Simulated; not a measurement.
Computed with an electronic-structure code on PBE0-D4/def2-TZVP structures; ΔE is electronic, products minus reactants. CBS: MP2 limit from def2 TZ/QZ plus the TZ coupled-cluster correction, frozen cores. Functionals use def2-TZVPP. B3LYP here is the variant with VWN-RPA as its local correlation; programs differ in this. Scalar relativity is left out up to krypton. One conformer a species, not always the lowest.

Reaction (cleavage of the B–Zn bond): `C[SiH2][BH][ZnH]` + `O[SiH3]` → `C[SiH2]BO[SiH3]` + `[ZnH2]`

`C[SiH2][BH][ZnH]`:

```xyz
11

C    -1.225   -0.416   -1.085
Si   -0.145    0.984   -0.452
B     1.343    0.459    0.779
Zn    1.399   -1.279    1.912
H    -0.650   -1.095   -1.719
H    -2.061   -0.035   -1.676
H    -1.634   -0.997   -0.254
H    -0.967    1.876    0.435
H     0.299    1.821   -1.607
H     2.214    1.275    0.917
H     1.425   -2.592    2.750
```

`O[SiH3]`:

Cartesian coordinates in Å:
```
O -0.445 1.180 0.228
Si 0.181 -0.279 -0.214
H -0.867 1.245 1.085
H 1.240 -0.731 0.729
H 0.759 -0.081 -1.563
H -0.868 -1.334 -0.263
```

`C[SiH2]BO[SiH3]`:

Z-matrix (Å, degrees):
```
C
Si 1 1.880
H 1 1.093 2 110.6
H 1 1.093 2 111.0 3 -119.8
H 1 1.092 2 111.1 3 120.1
B 2 2.032 1 112.1 3 55.9
H 2 1.497 1 108.8 3 -62.5
H 2 1.492 1 110.0 3 -179.2
O 6 1.351 2 120.5 1 143.8
H 6 1.212 2 121.4 1 -37.6
Si 9 1.660 6 132.0 2 178.3
H 11 1.482 9 107.9 6 120.9
H 11 1.482 9 107.9 6 -120.2
H 11 1.485 9 110.0 6 0.4
```

`[ZnH2]`:

Z-matrix (Å, degrees):
```
Zn
H 1 1.544
H 1 1.544 2 180.0
```

(1) Is it downhill or uphill in electronic energy at CCSD(T)/CBS, and by how much? (Best estimate.)

(2) What do these levels give: PBE0-D4, B3LYP-D4, ωB97X-V, ωB97M-V, B2PLYP, PBE, r2SCAN, B3LYP, HF/def2-TZVPP, CCSD(T)/def2-TZVPP, HF/def2-QZVPP, MP2/CBS(def2)? (Best estimate.)

Largest T1 diagnostic among the species: 0.016.

## Answers

(1) The calculation gave: Downhill: ΔE = -34.6 kcal/mol.

(2) The calculation gave: PBE0-D4 -34.5, B3LYP-D4 -37.0, ωB97X-V -36.0, ωB97M-V -36.2, B2PLYP -36.7, PBE -33.7, r2SCAN -35.3, B3LYP -36.5, HF/def2-TZVPP -38.8, CCSD(T)/def2-TZVPP -35.7, HF/def2-QZVPP -39.0, MP2/CBS(def2) -34.9 kcal/mol.

In def2-TZVPP, CCSD(T) changes the Hartree–Fock value by +3.1 kcal/mol (the triples alone add +0.1 kcal/mol) and MP2 by +2.8 kcal/mol.

Wall times of runs on species here (3 to 14 atoms): PBE0-D4/def2-TZVPP single point (4 runs), 0.75 to 4 s each on 2 to 4 threads; B97M-V/def2-TZVPP single point (2 runs), 1.8 to 3.5 s each on 2 threads; wB97X-V/def2-TZVPP single point (4 runs), 1.9 to 10 s each on 2 to 4 threads; MP2/def2-QZVPP single point (2 runs), 4.3 to 14 s each on 2 to 4 threads; PBE0-D4/def2-TZVP vibrational analysis (2 runs), 9 to 22 s each on 2 threads; CCSD(T)/def2-TZVPP single point (2 runs), 5.5 s to 3.7 min each on 2 to 4 threads. They ran on AMD EPYC 9B45 or Arm Neoverse V1 (where recorded). Some hosts were shared, and the program was a development build.
